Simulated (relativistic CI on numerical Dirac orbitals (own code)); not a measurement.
Radial Dirac CI calculation of No³⁺.

Command:

```sh
python run_levels.py task.json out
```

Input:

```
atom No  Z=102  charge=3  electrons=99
nucleus A=259  rms_radius_fm=5.8989
hamiltonian dirac-coulomb  breit=off  qed=on  c_scale=1
orbitals kli  potential=per-configuration
slater_scale 1
correlation none
mixing on
grid step=0.0125 r_max=64.9
scf mixing=0.4 start=green max_iterations=150 tolerance=2e-08 node_fill=0.05
configurations
  [Rn] 5f13
end
```

Output:

```
SCF 1: [Rn] 5f13
 iter      energy (Ha)   residual   last orbital (Ha)
    1    -36655.858175   3.73e+00     -4.45480
    2    -36732.625302   1.32e+00     -2.66139
    3    -36738.203411   4.58e-01     -2.23427
    4    -36739.029423   1.91e-01     -2.25226
    5    -36739.178424   3.14e-02     -2.16647
    6    -36739.179322   9.00e-03     -2.15095
    7    -36739.182114   8.37e-04     -2.15553
    8    -36739.182086   1.10e-04     -2.15641
    9    -36739.182136   1.04e-04     -2.15643
   10    -36739.182114   3.69e-06     -2.15639
   11    -36739.182113   3.04e-06     -2.15639
   12    -36739.182112   7.46e-08     -2.15639
   13    -36739.182112   2.92e-08     -2.15639
   14    -36739.182112   2.43e-09     -2.15639
orbital energies (Ha): 5p3/2 -11.5876  5d3/2 -7.1636  5d5/2 -6.5760  6s -3.7385  6p1/2 -2.8096  6p3/2 -2.1564  5f5/2 -1.6927  5f7/2 -1.6037
configuration averages (Ha): Dirac-Coulomb, Breit, QED
  5f13                        -36739.182112    0.000000   39.653769
levels: no., configuration, term, J, E (cm-1), weight
   1 5f13                   2F*  7/2              0.0  1.00
   2 5f13                   2F*  5/2          19019.5  1.00
lowest total energy -36699.565483 Ha
end: converged
```

Against the reference input this run has: Breit term off. The reference run ends at -36644.339933 Ha with Breit and QED terms.

With so few configurations and no correlation, terms lie too far apart (by 10 to 50 % or more near neutrality), their order can be wrong, and levels of other configurations are missing.
